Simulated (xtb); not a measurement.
xtb input (GFN2-xTB):

```bash
xtb mol.xyz --gfn 2 --sp --chrg 1 --uhf 1
```
mol.xyz:
```
11

F     -2.32837347    -1.22451304    -0.09119429
C     -1.37224621    -0.26985987    -0.30051207
F     -1.82211518     0.88650125     0.26264984
C     -0.08871831    -0.72508186     0.36419000
C      1.11259043     0.13187850     0.03133525
F      2.22806293    -0.39071146     0.57605720
F      1.31244156     0.20053366    -1.30405626
F      0.99550429     1.39044344     0.48202791
H     -1.28269281    -0.11041914    -1.37620172
H     -0.22824959    -0.73221063     1.44501624
H      0.13150553    -1.73927520     0.03174672
```

End of the output:

```
         :::::::::::::::::::::::::::::::::::::::::::::::::::::
         ::                     SUMMARY                     ::
         :::::::::::::::::::::::::::::::::::::::::::::::::::::
         :: total energy             -31.001313696185 Eh    ::
         :: gradient norm              0.077785907511 Eh/a0 ::
         :: HOMO-LUMO gap             12.515907308527 eV    ::
         ::.................................................::
         :: SCC energy               -31.128728166260 Eh    ::
         :: -> isotropic ES            0.179194576701 Eh    ::
         :: -> anisotropic ES          0.011742282570 Eh    ::
         :: -> anisotropic XC         -0.024231917872 Eh    ::
         :: -> dispersion             -0.004920213735 Eh    ::
         :: repulsion energy           0.127414470075 Eh    ::
         :: add. restraining           0.000000000000 Eh    ::
         :: total charge               1.000000000164 e     ::
         :::::::::::::::::::::::::::::::::::::::::::::::::::::

           -------------------------------------------------
          |                Property Printout                |
           -------------------------------------------------

    * Orbital Energies and Occupations

         #    Occupation            Energy/Eh            Energy/eV
      -------------------------------------------------------------
         1        2.0000           -1.1232322             -30.5647
       ...           ...                  ...                  ...
        13        2.0000           -0.8529380             -23.2096
        14        2.0000           -0.8220904             -22.3702
        15        2.0000           -0.7936910             -21.5974
        16        2.0000           -0.7875288             -21.4297
        17        2.0000           -0.7835314             -21.3210
        18        2.0000           -0.7818962             -21.2765
        19        2.0000           -0.7785543             -21.1855
        20        2.0000           -0.7716386             -20.9974
        21        2.0000           -0.7690390             -20.9266
        22        2.0000           -0.7680287             -20.8991
        23        2.0000           -0.7657374             -20.8368
        24        1.8437           -0.7458254             -20.2949
        25        1.1563           -0.7426212             -20.2078 (HOMO)
        26                         -0.2826701              -7.6918 (LUMO)
        27                         -0.2512887              -6.8379
        28                         -0.2317339              -6.3058
        29                         -0.2062432              -5.6122
        30                         -0.1878895              -5.1127
        31                         -0.1486543              -4.0451
        32                         -0.1228241              -3.3422
        33                         -0.0861042              -2.3430
        34                         -0.0754232              -2.0524
        35                         -0.0120858              -0.3289
      -------------------------------------------------------------
                  HL-Gap            0.4599511 Eh           12.5159 eV
             Fermi-level           -0.6284345 Eh          -17.1006 eV

     #   Z          covCN         q      C6AA      α(0)
     1   9 F        0.786    -0.030     9.623     3.664
     2   6 C        3.469     0.302    17.742     6.323
     3   9 F        0.786    -0.040     9.707     3.680
     4   6 C        3.808    -0.080    22.015     6.679
     5   6 C        3.329     0.487    17.359     6.613
     6   9 F        0.789    -0.065     9.930     3.722
     7   9 F        0.789    -0.109    10.332     3.797
     8   9 F        0.789    -0.085    10.110     3.756
     9   1 H        0.924     0.230     0.959     1.531
    10   1 H        0.925     0.200     1.101     1.641
    11   1 H        0.925     0.189     1.158     1.683

 Mol. C6AA /au·bohr⁶  :       1005.553755
 Mol. C8AA /au·bohr⁸  :      21112.225580
 Mol. α(0) /au        :         43.089668

Wiberg/Mayer (AO) data.
largest (>0.10) Wiberg bond orders for each atom

 ---------------------------------------------------------------------------
     #   Z sym  total        # sym  WBO       # sym  WBO       # sym  WBO
 ---------------------------------------------------------------------------
     1   9 F    1.269 --     2 C    1.011     3 F    0.121
     2   6 C    3.808 --     3 F    1.017     1 F    1.011     4 C    0.914
                             9 H    0.826
     3   9 F    1.258 --     2 C    1.017     1 F    0.121
     4   6 C    3.817 --    11 H    0.932     2 C    0.914    10 H    0.911
                             5 C    0.901
     5   6 C    3.858 --     8 F    0.984     6 F    0.977     7 F    0.969
                             4 C    0.901
     6   9 F    1.213 --     5 C    0.977
     7   9 F    1.155 --     5 C    0.969
     8   9 F    1.186 --     5 C    0.984
     9   1 H    0.901 --     2 C    0.826
    10   1 H    0.945 --     4 C    0.911
    11   1 H    0.963 --     4 C    0.932
 ---------------------------------------------------------------------------

Topologies differ in total number of bonds
Writing topology from bond orders to xtbtopo.mol

molecular dipole:
                 x           y           z       tot (Debye)
 q only:       -0.774      -1.080      -0.134
   full:       -0.809      -1.129      -0.212       3.571
molecular quadrupole (traceless):
                xx          xy          yy          xz          yz          zz
 q only:        0.526       0.482      -0.869       2.997      -0.886       0.344
  q+dip:       -0.363       0.458      -1.857       3.383      -1.267       2.221
   full:       -0.149       0.482      -1.646       3.554      -1.277       1.795

           -------------------------------------------------
          | TOTAL ENERGY              -31.001313696185 Eh   |
Note: The following floating-point exceptions are signalling: IEEE_DENORMAL
normal termination of xtb
          | GRADIENT NORM               0.077785907511 Eh/α |
          | HOMO-LUMO GAP              12.515907308527 eV   |
           -------------------------------------------------

------------------------------------------------------------------------
------------------------------------------------------------------------
 total:
 SCF:
```
